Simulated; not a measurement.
Ts, 117 electrons, occupied as [Rn] 5f14 6d10 7s2 7p5 (a chosen configuration; the ground configuration is not known). Method: scalar-relativistic Kohn-Sham, PW91, spin-polarised, spherical densities, finite nucleus; open shells are filled with parallel spins first (spin-orbit coupling, left out, can overturn this in heavy ions); Fermi nuclear charge, rms radius 6.13 fm (estimated from 0.836 A^(1/3) + 0.57 fm); computed with a radial shooting solver on a logarithmic mesh with Libxc functionals.

Local quantities along the radius. ELF = 1/(1 + alpha^2) is the electron localisation function; alpha = (tau - tau_W)/tau_unif compares the Pauli kinetic energy density with that of the uniform gas (summed over spins); s = |grad rho|/(2 (3 pi^2)^(1/3) rho^(4/3)) is the reduced gradient. tau is taken from the large components.

r (bohr)     ELF    alpha       s
0.000689   1.000  0.01224   1.121
0.0009489  1.000  0.01643  0.9862
0.001307   0.999  0.02312  0.8858
0.001785   0.999  0.03417  0.8190
0.002458   0.997  0.05508  0.7814
0.003386   0.991  0.09796  0.7742
0.004625   0.964   0.1922  0.7933
0.00637    0.846   0.4265  0.8197
0.008772   0.533   0.9359  0.7773
0.01198    0.334    1.412  0.5607
0.0165     0.461    1.081  0.3206
0.02273    0.712   0.6353  0.3089
0.03105    0.736   0.5987  0.4233
0.04276    0.459    1.086  0.4708
0.05888    0.394    1.240  0.2344
0.08044    0.672   0.6986  0.2415
0.1108     0.543   0.9165  0.4087
0.1526     0.381    1.274  0.2050
0.2084     0.690   0.6695  0.2593
0.287      0.448    1.111  0.5048
0.3921     0.430    1.152  0.2005
0.54       0.632   0.7637  0.3487
0.7436     0.438    1.134  0.4600
1.016      0.539   0.9241  0.4478
1.399      0.514   0.9724  0.5995
1.927      0.452    1.101  0.7039
2.632      0.555   0.8963  0.8420
3.625      0.555   0.8946   1.352
4.992      0.257    1.700   2.782
6.819      0.030    5.728   6.801
9.391      0.000    45.16   27.45

On this mesh the ELF has minima near r = 0.012, 0.050, 0.13, 0.34, 0.74, 1.9 bohr, which separate the shells, and maxima near 0.026 (0.76), 0.094 (0.68), 0.21 (0.69), 0.54 (0.63), 1.2 (0.56), 3.1 (0.59).

Timing: the run behind this took 0.52 s on one thread (processor not recorded).
